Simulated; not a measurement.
Results of a calculation; reference values are marked as such.
Og, 118 electrons, occupied as [Rn] 5f14 6d10 7s2 7p6 (a chosen configuration; the ground configuration is not known).

Level of theory: scalar-relativistic Kohn-Sham, PBE, spin-polarised, spherical densities, finite nucleus; Fermi nuclear charge, rms radius 6.14 fm (estimated from 0.836 A^(1/3) + 0.57 fm) (a radial shooting solver on a logarithmic mesh with Libxc functionals).

Energy parts (eV):
| part | energy |
|---|---|
| total | -1473691.21 |
| kinetic | 2056485.65 |
| electron-nucleus | -4021968.36 |
| Hartree | 512370.25 |
| exchange-correlation | -20578.76 |

Orbitals (lengths in bohr, moments of r in powers of bohr):
orbital	occ.	eigenvalue (eV)	<1/r>
1s	2	-222692.7	217.3
2s	2	-46626.87	51.20
2p	6	-33537.95	33.78
3s	2	-12673.04	17.90
3p	6	-9208.191	13.26
3d	10	-7340.732	11.78
4s	2	-3733.138	7.769
4p	6	-2615.082	6.068
4d	10	-1906.631	5.389
4f	14	-1279.417	5.008
5s	2	-1032.896	3.700
5p	6	-655.5230	2.938
5d	10	-391.8149	2.519
6s	2	-221.7254	1.741
5f	14	-154.9131	2.113
6p	6	-111.9778	1.332
6d	10	-36.0949	0.9999
7s	2	-27.7672	0.7268
7p	6	-7.1140	0.4688

The highest occupied level is 7p at -7.114 eV. Summed over all electrons, <r^2> = 97.62 bohr^2, which gives a Langevin (diamagnetic) susceptibility term of -77.3 x 10^-6 cm^3/mol. The electron density at the nucleus is 7.185e+07 e/bohr^3 (large components only).

Time and hardware: the calculation behind this took 0.51 s (wall time) on one thread (processor not recorded).
